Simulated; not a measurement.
HBCl, SMILES `[BH-]Cl` (charge -1, multiplicity 3).

Cartesian coordinates (Å):
```xyz
3

B     -0.2891     0.4595     0.0000
Cl     1.4787    -0.1239     0.0000
H     -1.1896    -0.3356     0.0000
```
Charge -1, spin multiplicity 3.

Give the CASSCF energy and the corrected energy for frozen-core SC-NEVPT2@CASSCF(2e,2o)/aug-cc-pVTZ // B3LYP-D3(BJ)/def2-TZVPD.


| Item | Value |
|---|---|
| CASSCF energy | -484.7445 Ha |
| corrected energy | -485.0299 Ha |
